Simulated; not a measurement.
Species: Hs+. Configuration: [Rn] 5f14 6d5 7s2. Method: non-relativistic Kohn-Sham, exchange-only LDA, spin-unpolarised, spherical densities, point nucleus; relativity is left out, which matters for an element this heavy; computed with a radial shooting solver on a logarithmic mesh with Libxc functionals.

Radial electron density D(r) = 4 pi r^2 rho(r):

```
   r/bohr * D(r) (the largest magnitude, 209, reaches the edge; | marks zero)
0.0008759 | *
 0.001028 |  *
 0.001206 |  *
 0.001416 |   *
 0.001661 |     *
 0.001949 |       *
 0.002288 |         *
 0.002684 |           *
 0.003125 |              *
 0.003667 |                 *
 0.004304 |                     *
  0.00505 |                         *
 0.005927 |                             *
 0.006955 |                                *
 0.008162 |                                   *
 0.009578 |                                    *
  0.01115 |                                    *
  0.01309 |                                   *
  0.01536 |                                  *
  0.01802 |                                  *
  0.02115 |                                   *
  0.02482 |                                       *
  0.02912 |                                            *
  0.03417 |                                                  *
  0.03978 |                                                     *
  0.04669 |                                                     *
  0.05479 |                                                  *
   0.0643 |                                               *
  0.07545 |                                                *
  0.08854 |                                                   *
   0.1039 |                                                      *
   0.1219 |                                                    *
    0.142 |                                             *
   0.1666 |                                        *
   0.1955 |                                        *
   0.2294 |                                          *
   0.2692 |                                        *
   0.3159 |                              *
   0.3707 |                   *
   0.4351 |                *
   0.5065 |                 *
   0.5944 |                 *
   0.6975 |              *
   0.8185 |         *
   0.9605 |      *
    1.127 |    *
    1.323 |   *
    1.552 |  *
    1.807 | *
    2.121 |*
    2.489 |*
     2.92 *
    3.427 *
    4.022 *
     4.72 *
    5.539 *
    6.448 *
    7.566 *
    8.879 *
```

D(r) has 5 maxima, at r = 0.0106, 0.0431, 0.106, 0.237, 0.558 bohr, and minima at 0.0175, 0.0691, 0.180, 0.439 bohr, inside which lie 1.87, 11.35, 31.79, 62.04 electrons.

Time and hardware: the run behind this needed 2.2 s of wall time on one thread (processor not recorded).
